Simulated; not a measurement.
A set of 12 reactions (ligand exchange), with CCSD(T)/CBS values in kJ/mol:

```json
{"reaction": "`[NH2][SbH][SiH3]` + `NB[SeH]` → `NB[Se][SiH3]` + `[NH2][SbH2]`", "ΔE": "-28.6"}
{"reaction": "`OB/C=N/CS` + `[SiH3]S` → `OBS[SiH3]` + `C=NCS`", "ΔE": "-55.8"}
{"reaction": "`FBN([SiH3])[SiH3]` + `CC[SeH]` → `CC[Se]BF` + `[SiH3]N[SiH3]`", "ΔE": "45.9"}
{"reaction": "`N[SiH2]N` + `N[Si](O)(F)F` → `N[SiH2]O[Si](N)(F)F` + NH₃", "ΔE": "-67.9"}
{"reaction": "`OC([SiH3])[AsH2]` + `NC[SiH2]S` → `NC[SiH2]S[SiH3]` + `OC[AsH2]`", "ΔE": "-69.0"}
{"reaction": "`[CH3][GeH]([NH2])[F]` + HCl → `[NH2][GeH]([F])[Cl]` + CH₄", "ΔE": "-81.5"}
{"reaction": "`O[SiH2][CH2][ZnH]` + H–F → `[F][ZnH]` + `C[SiH2]O`", "ΔE": "-78.2"}
{"reaction": "`[CH3][Ge]([F])([F])[SiH3]` + `S[SiH2]Cl` → `[SiH3]S[SiH2]Cl` + `[CH3][GeH]([F])[F]`", "ΔE": "-49.3"}
{"reaction": "`C[O][Ge][NH2]` + H–F → `[NH2][Ge][F]` + CH₃OH", "ΔE": "-29.0"}
{"reaction": "`C[SiH2]C(C)=S` + `N[SiH2]F` → `C[SiH2]N[SiH2]F` + `CC=S`", "ΔE": "-57.2"}
{"reaction": "`O[SiH2]C#[C][GeH3]` + `O[SiH](Cl)Cl` → `Cl[SiH](Cl)[O][GeH3]` + `C#C[SiH2]O`", "ΔE": "-24.1"}
{"reaction": "`O[SiH](O)S` + H–F → `O[SiH](F)S` + H₂O", "ΔE": "-44.3"}
```

Gas-phase electronic energies from the program, PBE0-D4/def2-TZVP geometries. CBS: MP2 limit from def2 TZ/QZ plus the TZ coupled-cluster correction, frozen cores. This one scheme is used for every species. DFT in def2-TZVPP. B3LYP here is the variant with VWN-RPA as its local correlation; programs differ in this. Elements past krypton have def2 core potentials. For As, Ge, Sb, Se outer-core shells are correlated without core-valence functions, which leaves a few kJ/mol of doubt a bond. Scalar relativity is left out up to krypton. Each species was taken in one conformer, which may not be the lowest.

Problem. Give the mean, mean absolute and largest difference (level minus CCSD(T)/CBS, kJ/mol) for: PBE-D4, r2SCAN-D4, PBE0-D4, ωB97X-V, PBE, PBE0, B3LYP, MP2/def2-TZVPP, SCS-MP2/def2-TZVPP, CCSD(T)/def2-TZVPP, HF/def2-QZVPP, MP2/def2-QZVPP, HF/CBS(def2), MP2/CBS(def2). (An estimate is asked.)

Solution. Computed: 
| level | mean | mean absolute | largest |
| --- | --- | --- | --- |
| PBE-D4 | 1.1 | 5.8 | 11.3 |
| r2SCAN-D4 | -2.3 | 4.1 | -9.8 |
| PBE0-D4 | 0.2 | 4.2 | -6.0 |
| ωB97X-V | -2.1 | 3.3 | -11.1 |
| PBE | 1.3 | 7.3 | 14.5 |
| PBE0 | 0.4 | 4.8 | -9.7 |
| B3LYP | -2.0 | 6.5 | -18.3 |
| MP2/def2-TZVPP | -0.2 | 3.3 | 7.8 |
| SCS-MP2/def2-TZVPP | -1.5 | 2.2 | -5.0 |
| CCSD(T)/def2-TZVPP | 0.7 | 1.3 | 3.5 |
| HF/def2-QZVPP | -8.4 | 12.0 | -33.7 |
| MP2/def2-QZVPP | -0.9 | 2.9 | -9.2 |
| HF/CBS(def2) | -8.5 | 12.1 | -34.4 |
| MP2/CBS(def2) | -0.9 | 3.4 | -9.9 |

The largest T1 diagnostic in the set is 0.018, for `[F][ZnH]` (customary mark 0.02).

CCSD(T)/CBS is a level of theory with its own doubt, and the functionals carry their triple-zeta basis error, so these figures describe this set and don't rank the functionals.

Wall-clock times of runs on species here (2 to 14 atoms): PBE-D4/def2-TZVPP single point (46 runs), 0.2 to 7 s each on 2 to 4 threads, plus one NVIDIA H100 GPU for 2 of the runs; r2SCAN-D4/def2-TZVPP single point (46 runs), 0.45 to 9.5 s each on 2 to 4 threads, plus one NVIDIA H100 GPU for 2 of the runs; wB97X-V/def2-TZVPP single point (46 runs), 0.4 to 17 s each on 2 to 4 threads, plus one NVIDIA H100 GPU for 2 of the runs; MP2/def2-QZVPP single point (34 runs), 4.8 to 49 s each on 2 to 4 threads, plus one NVIDIA H100 GPU for 3 of the runs; PBE0-D4/def2-TZVP relaxation (46 runs), 0.65 s to 1.7 min each on 2 to 4 threads, plus one NVIDIA H100 GPU for 3 of the runs; PBE0-D4/def2-TZVP vibrational analysis (34 runs), 0.8 s to 4.4 min each on 2 to 4 threads. They ran on various AMD EPYC, Arm Neoverse and Intel Xeon processors (where recorded). Some hosts and some GPUs were shared with other jobs. The program was a development build.
